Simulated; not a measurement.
One change: `CC(C)(C)N` becomes `[CH3][In]([CH3])[C](C)(C)C`.

PBE0-D4/def2-TZVP geometries, multiplicity 1. Each molecule was computed in one conformer, which needn't be the lowest.

Elements past krypton have def2 core potentials.

```tsv
property	`CC(C)(C)N`
HOMO energy (B3LYP/def2-TZVPP) / eV	-6.61
HOMO energy (PBE0/def2-TZVPP) / eV	-6.84
size of the dipole moment (B3LYP/def2-TZVPP) / D	1.16
HOMO–LUMO gap (B3LYP/def2-TZVPP) / eV	7.12
LUMO energy (B3LYP/def2-TZVPP) / eV	0.52
LUMO energy (PBE0/def2-TZVPP) / eV	0.85
```

**Question.** Give the same properties after the change, and the shifts. (Best estimate.)

**Answer.** The program gave:
| property | `[CH3][In]([CH3])[C](C)(C)C` | shift |
| --- | --- | --- |
| HOMO energy (B3LYP/def2-TZVPP) / eV | -5.98 | 0.63 |
| HOMO energy (PBE0/def2-TZVPP) / eV | -6.15 | 0.69 |
| size of the dipole moment (B3LYP/def2-TZVPP) / D | 0.13 | -1.03 |
| HOMO–LUMO gap (B3LYP/def2-TZVPP) / eV | 4.78 | -2.34 |
| LUMO energy (B3LYP/def2-TZVPP) / eV | -1.20 | -1.72 |
| LUMO energy (PBE0/def2-TZVPP) / eV | -0.91 | -1.76 |

With PBE0 the HOMO rises by 0.69 eV and the LUMO falls by 1.76 eV, so the gap narrows by about 2.45 eV. PBE moves the HOMO by 0.26 eV and ωB97M-V by 1.00 eV. Dipoles are sizes alone; their direction can turn.

B3LYP here is the variant with VWN-RPA as its local correlation; programs differ in this.

Positive LUMOs are unbound, so they and the gaps depend on the basis.

Wall-clock times of runs on species here (16 to 22 atoms): PBE0-D4/def2-TZVPP single point (2 runs), 3.6 to 6.5 s each on 2 to 4 threads, plus one NVIDIA H100 GPU for one of the runs; PBE0-D4/def2-TZVP vibrational analysis, 5.1 min on 4 threads. The processor wasn't recorded. Some GPUs were shared, so the times are rough. The program was a development build.
